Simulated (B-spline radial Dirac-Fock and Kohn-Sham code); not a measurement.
# Hs: non-radiative channels of the L2 vacancy

System: the free hassium atom in the configuration 1s2 2s2 2p6 3s2 3p6 3d10 4s2 4p6 4d10 4f14 5s2 5p6 5d10 5f14 6s2 6p6 6d6 7s2 (predicted ground configuration).

These are calculated numbers from a radial atomic solver; the model is independent-particle radiative and Coulomb Auger rates from relativistic LDA hole-state orbitals, with Dirac-Fock energies. Kinetic energies are configuration averages from the vacuum level; the two-hole energies are estimated from single-hole states.

```csv
transition,kinetic energy (eV),width (meV),share (%)
L2-L3M3,1868.4,171,3.0
L2-L3M4,2586.2,1150,20.5
L2-L3M5,2976.8,236,4.2
L2-L3N2,6239.7,295,5.2
L2-L3N4,7207.0,254,4.5
L2-M1M2,15493.1,203,3.6
L2-M2M2,15954.8,200,3.5
L2-M2M3,18086.7,395,7.0
L2-M2M5,19193.6,196,3.5
L2-M4M5,22043.2,387,6.9
```

Coster-Kronig rates are the weakest part of this model and often come out 1.5 to 2.5 times too large. The listed channels hold 62 % of the non-radiative rate. Summed by principal shells, of 5.64 eV in all: LMM 33.3 %, LLM 27.7 %, LMN 15.9 %, LLN 12.3 %, LMO 4.0 %, LLO 3.0 %.
